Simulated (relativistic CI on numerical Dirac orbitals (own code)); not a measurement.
## Radial parameters of Rf⁹⁶⁺

Computed by Dirac-Coulomb-Breit CI, KLI orbitals optimised for each configuration, QED by a radiative potential, unscaled Slater integrals (own radial code, finite nucleus).

Slater integrals F^k, G^k are unscaled and averaged over j, outside the closed core 1s2; ζ comes from projecting the Hamiltonian with its Breit term on Σ l·s of the shell.

- 2s2 2p4: F^2(2p,2p) = 2.073e+06, ζ(2p) = 3.9863e+07 cm⁻¹; <r>(2p) = 0.04339, <r^2>(2p) = 0.002355 (bohr units).
- 2s 2p5: G^1(2s,2p) = 2.371e+06, ζ(2p) = 3.9852e+07 cm⁻¹; <r>(2s) = 0.04537, <r^2>(2s) = 0.00251, <r>(2p) = 0.04341, <r^2>(2p) = 0.002357 (bohr units).
- 2s2 2p3 3s: F^2(2p,2p) = 2.0812e+06, ζ(2p) = 4.0185e+07, G^1(2p,3s) = 249210 cm⁻¹; <r>(2p) = 0.04323, <r^2>(2p) = 0.002337, <r>(3s) = 0.1111, <r^2>(3s) = 0.01426 (bohr units).

Averages of the first 10 configurations, taken without configuration mixing, which lowers the lowest level and can move excited configurations by several eV; other configurations of the list can lie among them:

```csv
Configuration,Parity,States,Average energy above the lowest level (eV)
2s2 2p4,even,15,4949.5
2s 2p5,odd,12,10629.8
2p6,even,1,16411.2
2s2 2p3 3s,odd,40,24044.7
2s2 2p3 3p,even,120,25694.7
2s2 2p3 3d,odd,200,26864.8
2p5 3s,odd,12,35430.5
2p5 3p,even,36,37056.1
2s 2p4 3s,even,60,29686.9
2p5 3d,odd,60,38228.8
```

The calculation behind this needed 0.83 s on one thread (processor not recorded).
